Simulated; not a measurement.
`BCBr` + `N[SiH](F)F` → `BN[SiH](F)F` + `CBr` at 298.15 K and 1 bar (ligand exchange at a B–C bond).

Gas-phase electronic energies from the program, PBE0-D4/def2-TZVP geometries. CCSD(T)/CBS adds triple-zeta CCSD(T) − MP2 to the extrapolated MP2 energy (def2 sets, frozen cores). This one scheme is used for every species. For Br outer-core shells are correlated without core-valence functions, which leaves a few kJ/mol of doubt a bond. Scalar relativity is left out up to krypton. One conformer a species, not always the lowest. Close contacts that the SMILES don't draw, and that count in the energies: Br···B 2.32 Å in `BCBr`.

```json
{"species": "`BCBr`", "CCSD(T)/CBS energy (Eh)": "-2638.55349", "H − E (kJ/mol)": "141.4", "S (J/(mol·K))": "282.2"}
{"species": "`N[SiH](F)F`", "CCSD(T)/CBS energy (Eh)": "-545.34917", "H − E (kJ/mol)": "123.9", "S (J/(mol·K))": "306.8"}
{"species": "`BN[SiH](F)F`", "CCSD(T)/CBS energy (Eh)": "-570.77155", "H − E (kJ/mol)": "160.8", "S (J/(mol·K))": "335.9"}
{"species": "`CBr`", "CCSD(T)/CBS energy (Eh)": "-2613.17401", "H − E (kJ/mol)": "108.4", "S (J/(mol·K))": "245.6"}
```

H − E and S are ideal-gas, rigid-rotor, harmonic terms from PBE0-D4/def2-TZVP, for one conformer and one mirror image of each species. 1 Eh = 2625.50 kJ/mol, R = 8.31446 J/(mol·K).

Problem. By hand: ΔE, ΔH, ΔS and ΔG.

Solution. ΔE = (-570.77155) + (-2613.17401) − (-2638.55349) − (-545.34917) = -0.04290 Eh = -112.6 kJ/mol. Δ(H − E) = 160.8 + 108.4 − 141.4 − 123.9 = 3.9, so ΔH = -108.7 kJ/mol. ΔS = 335.9 + 245.6 − 282.2 − 306.8 = -7.5 J/(mol·K). ΔG = -108.7 − 298.15 × (-7.5)/1000 = -106.5 kJ/mol.

Problem. By hand: the equilibrium constant, and the temperature at which ΔG would vanish if ΔH and ΔS stayed fixed.

Solution. log₁₀ K = −ΔG/(RT ln 10) = 18.7. ΔG = 0 at ΔH/ΔS = 14493 K, far beyond where these terms or the molecules hold.

The number of gas molecules stays the same, so ΔS is small and ΔH decides. A doubt of 5 kJ/mol in ΔE shifts log₁₀ K by 0.9 here. Other conformers and mirror images would add mixing entropy, several J/(mol·K) or more a flexible species. Modes under 60 cm⁻¹, often nearly free rotors, make the harmonic entropy too high. These are equilibria of isolated gas molecules and say nothing of rates. Largest T1 diagnostic: 0.012 (customary marks: 0.02 for closed shells, 0.045 for open ones).

Wall-clock times of runs on species here (5 to 9 atoms): PBE0-D4/def2-TZVP relaxation (4 runs), 7.5 to 32 s each; PBE0-D4/def2-TZVP vibrational analysis (4 runs), 26 s to 2.2 min each. They ran on 2 threads of various AMD EPYC and Intel Xeon processors (where recorded). Some hosts were shared, and the program was a development build.
